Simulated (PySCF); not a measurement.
C2H7NSi2, SMILES [SiH3][SiH2]CC#N. Atoms are numbered in the order given.

```xyz
12

N      2.2771    -1.3142     0.8138
C      1.7177    -0.3003     0.8775
C      0.9657     0.9435     0.9026
Si    -0.2939     1.0510    -0.5484
Si    -1.6756    -0.8507    -0.5446
H      1.6562     1.8014     0.8500
H      0.4159     1.0224     1.8553
H     -1.0830     2.3016    -0.3438
H      0.4686     1.1634    -1.8245
H     -2.2864    -1.0048     0.8091
H     -2.7631    -0.6841    -1.5526
H     -0.8752    -2.0642    -0.8686
```

The structure is a stationary point at B3LYP-D3(BJ)/def2-SVP. This is a generated structure with no PubChem entry under its InChIKey; it may be hypothetical. The values are those of a single conformer.

Method: B3LYP/def2-TZVP run with PySCF.

Atomic charges (e):

```
atom  meta-Löwdin  Mulliken    IAO
----  -----------  --------  -----
N1          -0.24         …  -0.27
C2           0.10     -0.20   0.14
C3          -0.44         …  -0.56
Si4          0.42         …   0.52
Si5          0.24      0.12   0.33
H6           0.16         …   0.19
H7           0.15         …   0.18
H8          -0.09     -0.04  -0.12
H9          -0.08     -0.03  -0.11
H10         -0.08     -0.04  -0.11
H11         -0.08     -0.04  -0.11
H12         -0.07     -0.01  -0.09
```

### Question
Some entries are withheld; supply them. (Estimate from the structure and the level; the computed values follow.)

### Answer

- N1, Mulliken: -0.01
- C3, Mulliken: -0.26
- Si4, Mulliken: 0.22
- H6, Mulliken: 0.15
- H7, Mulliken: 0.15

Computed Mayer and Wiberg (Löwdin basis) orders of the bonds:
| bond | Mayer | Wiberg |
|---|---|---|
| N1–C2 | 3.06 | 3.31 |
| C2–C3 | 1.00 | 1.38 |
| C3–Si4 | 0.90 | 1.07 |
| Si4–Si5 | 0.95 | 1.14 |
| C3–H6 | 0.93 | 0.82 |
| C3–H7 | 0.93 | 0.82 |
| Si4–H8 | 0.94 | 0.92 |
| Si4–H9 | 0.94 | 0.92 |
| Si5–H10 | 0.94 | 0.96 |
| Si5–H11 | 0.94 | 0.96 |
| Si5–H12 | 0.95 | 0.96 |
